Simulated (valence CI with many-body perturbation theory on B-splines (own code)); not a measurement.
## Level structure of Lr LXXXIX

Level of theory: valence CI with perturbative core correlation (CI+MBPT): five valence electrons over a frozen Dirac-Fock core [Ne], a basis of 9 s, 9 p, 8 d, 6 f, 3 g, 1 h functions for each j, with the one-electron correlation potential Σ1, the two-electron term Σ2, the three-electron term Σ3, Breit, model QED; selected CI, second order for the rest (own B-spline code, finite nucleus).

No measured spectrum was set against this ion. As an estimate, large intervals hold to a few tenths of a per cent, small ones and those within an open d or f shell to about a per cent. Among the levels kept, up to 620 cm⁻¹ of a level comes from second order outside the variational space, and about a tenth of that is noise between levels of different J, which matters for small intervals.

Levels 1 to 45 of 53, with energies above the lowest level, (3s^2 3p1/2^2 3p3/2) J=3/2. "Leading %" is the weight of the configuration and term that name the level; weights of strongly mixed levels are sums over their largest components and can fall short. In the jj column 3d3/2^4 stands for four electrons in 3d with j = 3/2. Lifetimes count E1, E2, E3, M1 and M2 decay at the calculated energies, and are blank where another channel may lead or the interval is too uncertain; long ones can be off by a factor of two.

```
No.  Configuration  Term    J  E (eV)  Leading %  Lifetime      g   Second component                      Leading jj
  1         3s²3p³   ²P°  3/2     0.0         49            1.311    28 % 3s²3p³ ²D°      3s^2 3p1/2^2 3p3/2 (100 %)
  2       3s²3p²3d    ²D  3/2   353.9         43   35.3 ps  0.768   32 % 3s²3p²3d ⁴F      3s^2 3p1/2^2 3d3/2 (100 %)
  3       3s²3p²3d    ²D  5/2   747.4         37    558 fs  1.175   18 % 3s²3p²3d ⁴D      3s^2 3p1/2^2 3d5/2 (100 %)
  4         3s²3p³   ⁴S°  3/2  1848.5         55   18.2 ps  1.442    44 % 3s²3p³ ²D°      3s^2 3p1/2 3p3/2^2 (100 %)
  5         3s²3p³   ²D°  5/2  1864.1        100   27.8 ps  1.169                         3s^2 3p1/2 3p3/2^2 (100 %)
  6         3s²3p³   ²P°  1/2  1888.6        100   29.6 ps  0.623                         3s^2 3p1/2 3p3/2^2 (100 %)
  7          3s3p⁴    ⁴P  5/2  2153.6         62    151 fs  1.417      30 % 3s3p⁴ ²D       3s 3p1/2^2 3p3/2^2 (92 %)
  8       3s²3p²3d    ⁴F  3/2  2183.7         23    169 fs  1.074      20 % 3s3p⁴ ²P   3s^2 3p1/2 3p3/2 3d3/2 (62 %)
  9       3s²3p²3d    ⁴F  5/2  2195.2         47   19.0 ps  0.957   41 % 3s²3p²3d ²F   3s^2 3p1/2 3p3/2 3d3/2 (97 %)
 10          3s3p⁴    ²S  1/2  2196.0         32    139 fs  1.195   31 % 3s²3p²3d ⁴D   3s^2 3p1/2 3p3/2 3d3/2 (51 %)
 11       3s²3p²3d    ⁴D  1/2  2204.1         48    539 fs  0.935      19 % 3s3p⁴ ²S   3s^2 3p1/2 3p3/2 3d3/2 (71 %)
 12       3s²3p²3d    ⁴D  3/2  2206.5         23    131 fs  0.942   22 % 3s²3p²3d ²D   3s^2 3p1/2 3p3/2 3d3/2 (76 %)
 13       3s²3p²3d    ²G  7/2  2211.9         58    105 ps  0.987   25 % 3s²3p²3d ²F  3s^2 3p1/2 3p3/2 3d3/2 (100 %)
 14       3s²3p²3d    ²D  5/2  2264.1         37   14.5 fs  1.125   24 % 3s²3p²3d ²F   3s^2 3p1/2 3p3/2 3d3/2 (95 %)
 15       3s²3p²3d    ²P  1/2  2287.5         32   9.60 fs  1.664   25 % 3s²3p²3d ⁴P   3s^2 3p1/2 3p3/2 3d3/2 (78 %)
 16       3s²3p²3d    ²D  3/2  2295.0         22   6.36 fs  1.184      21 % 3s3p⁴ ²P   3s^2 3p1/2 3p3/2 3d3/2 (62 %)
 17        3s3p³3d   ⁴D°  5/2  2502.6         28   3.38 ps  1.214   15 % 3s3p³3d ⁶D°   3s 3p1/2^2 3p3/2 3d3/2 (97 %)
 18        3s3p³3d   ⁴D°  3/2  2505.0         29    701 fs  1.181   18 % 3s3p³3d ⁶D°   3s 3p1/2^2 3p3/2 3d3/2 (96 %)
 19        3s3p³3d   ⁴P°  1/2  2510.3         47   3.26 ps  2.220   23 % 3s3p³3d ⁶D°   3s 3p1/2^2 3p3/2 3d3/2 (99 %)
 20        3s3p³3d   ²F°  7/2  2520.2         28   4.23 ps  1.187   22 % 3s3p³3d ⁴F°   3s 3p1/2^2 3p3/2 3d3/2 (99 %)
 21        3s3p³3d   ²D°  3/2  2542.3         19    124 fs  1.012   11 % 3s3p³3d ⁴D°   3s 3p1/2^2 3p3/2 3d3/2 (79 %)
 22       3s²3p3d²   ⁴G°  5/2  2544.7         31    221 fs  0.792  23 % 3s²3p3d² ²F°       3s^2 3p1/2 3d3/2^2 (63 %)
 23        3s3p³3d   ⁴D°  1/2  2562.6         36   48.8 fs  0.534   25 % 3s3p³3d ²P°   3s 3p1/2^2 3p3/2 3d3/2 (78 %)
 24       3s²3p²3d    ⁴D  7/2  2567.7         48   26.7 ps  1.289   36 % 3s²3p²3d ⁴F  3s^2 3p1/2 3p3/2 3d5/2 (100 %)
 25       3s²3p²3d    ²G  9/2  2585.3         66    320 ps  1.159   34 % 3s²3p²3d ⁴F  3s^2 3p1/2 3p3/2 3d5/2 (100 %)
 26        3s3p³3d   ²F°  5/2  2586.7         19   12.7 fs  0.863  18 % 3s²3p3d² ⁴G°   3s 3p1/2^2 3p3/2 3d3/2 (64 %)
 27       3s²3p²3d    ²P  3/2  2589.1         48    660 fs  1.299   22 % 3s²3p²3d ⁴P   3s^2 3p1/2 3p3/2 3d5/2 (99 %)
 28       3s²3p²3d    ²F  5/2  2594.4         41    776 fs  1.085   24 % 3s²3p²3d ²D  3s^2 3p1/2 3p3/2 3d5/2 (100 %)
 29       3s²3p²3d    ⁴P  5/2  2617.1         41    273 fs  1.283   39 % 3s²3p²3d ²D   3s^2 3p1/2 3p3/2 3d5/2 (99 %)
 30       3s²3p²3d    ²F  7/2  2623.5         69    326 fs  1.122   17 % 3s²3p²3d ⁴F   3s^2 3p1/2 3p3/2 3d5/2 (99 %)
 31       3s²3p²3d    ²D  3/2  2637.5         59    458 fs  0.925   24 % 3s²3p²3d ²P  3s^2 3p1/2 3p3/2 3d5/2 (100 %)
 32       3s²3p²3d    ²P  1/2  2641.0         54    359 fs  1.214   38 % 3s²3p²3d ²S   3s^2 3p1/2 3p3/2 3d5/2 (99 %)
 33       3s²3p3d²   ²P°  1/2  2646.7         39   9.97 fs  0.622  28 % 3s²3p3d² ⁴D°       3s^2 3p1/2 3d3/2^2 (78 %)
 34       3s²3p3d²   ²D°  3/2  2656.1         33   6.48 fs  0.805  24 % 3s²3p3d² ⁴F°       3s^2 3p1/2 3d3/2^2 (77 %)
 35       3s3p²3d²    ⁴F  3/2  2868.0         44   5.33 ps  0.499   22 % 3s3p²3d² ⁶G      3s 3p1/2^2 3d3/2^2 (100 %)
 36        3s3p³3d   ⁴F°  9/2  2872.0         51   9.92 ps  1.311   24 % 3s3p³3d ⁶D°   3s 3p1/2^2 3p3/2 3d5/2 (99 %)
 37       3s3p²3d²    ⁴F  5/2  2884.2         22   4.03 ps  1.020   11 % 3s3p²3d² ²F       3s 3p1/2^2 3d3/2^2 (99 %)
 38        3s3p³3d   ²D°  5/2  2900.1         29    165 fs  1.339   21 % 3s3p³3d ⁴D°   3s 3p1/2^2 3p3/2 3d5/2 (97 %)
 39        3s3p³3d   ⁴D°  7/2  2910.4         33    354 fs  1.256   18 % 3s3p³3d ²F°   3s 3p1/2^2 3p3/2 3d5/2 (94 %)
 40        3s3p³3d   ²D°  3/2  2917.4         35    201 fs  1.099   16 % 3s3p³3d ⁴D°   3s 3p1/2^2 3p3/2 3d5/2 (93 %)
 41       3s3p²3d²    ⁴P  1/2  2918.2         42   4.59 ps  2.073   17 % 3s3p²3d² ²P       3s 3p1/2^2 3d3/2^2 (99 %)
 42        3s3p³3d   ²F°  7/2  2929.1         24   57.6 fs  1.147   16 % 3s3p³3d ⁴D°   3s 3p1/2^2 3p3/2 3d5/2 (76 %)
 43       3s²3p3d²   ⁴F°  5/2  2943.1         25    319 fs  1.081  15 % 3s²3p3d² ⁴D°   3s^2 3p1/2 3d3/2 3d5/2 (71 %)
 44       3s²3p3d²   ⁴G°  7/2  2945.3         45    254 fs  1.020  14 % 3s²3p3d² ²G°   3s^2 3p1/2 3d3/2 3d5/2 (91 %)
 45        3s3p³3d   ²P°  1/2  2950.9         34    446 fs  0.883   25 % 3s3p³3d ⁴D°   3s 3p1/2^2 3p3/2 3d5/2 (84 %)
```

The ionisation energy to 3s²3p² ³P0 of the next ion comes out as 13276 eV (NIST: 13300 ± 300 eV (theoretical)). All 53 levels together are meant to be complete up to 3072.2 eV.

Time and hardware: the run behind this took 2.4 min on one thread of Intel Xeon 6975P-C (Granite Rapids). The host was shared with other jobs, which can slow a run.
